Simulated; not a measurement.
CH5NSiTe can be A, `N=C[Te][SiH3]`, or B, `C=N[SiH2][TeH]`.

Isolated molecules relaxed with PBE0-D4/def2-TZVP; ΔE leaves out vibrations. CBS: MP2 limit from def2 TZ/QZ plus the TZ coupled-cluster correction, frozen cores. DFT in def2-TZVPP. B3LYP here is the variant with VWN-RPA as its local correlation; programs differ in this. Elements past krypton have def2 core potentials. For Te outer-core shells are correlated without core-valence functions, which leaves a few kJ/mol of doubt a bond. One conformer a species, not always the lowest.

(1) Which is lower in electronic energy at CCSD(T)/CBS, and by how much? (An estimate is asked.)

(2) Give E(B) − E(A) in kcal/mol with PBE0-D4, B2PLYP, B3LYP-D4, HF/def2-TZVPP, r2SCAN-D4, ωB97M-V, CCSD/def2-TZVPP. (An estimate is asked.)

Largest T1 diagnostic: 0.014.

Results:

(1) Computed: B, by 15.8 kcal/mol.

(2) Computed: PBE0-D4 -14.9, B2PLYP -15.9, B3LYP-D4 -15.5, HF/def2-TZVPP -21.6, r2SCAN-D4 -14.1, ωB97M-V -17.4, CCSD/def2-TZVPP -17.1. None reverses the order clearly.

From PBE to PBE0 (25 % exact exchange), in def2-TZVPP and without D4, E(B) − E(A) moves by −2.7 kcal/mol. In def2-TZVPP, CCSD(T) changes the Hartree–Fock value by +5.8 kcal/mol (the triples alone add +1.3 kcal/mol) and MP2 changes it by +5.8 kcal/mol.

Wall-clock times of runs on species here (9 atoms): PBE0-D4/def2-TZVPP single point (2 runs), 2 to 4.4 s each; CCSD(T)/def2-TZVPP single point (2 runs), 88 s to 1.7 min each. They ran on 4 threads of Arm Neoverse V2 or Intel Xeon Platinum 8259CL. The hosts were shared with other jobs. The program was a development build.
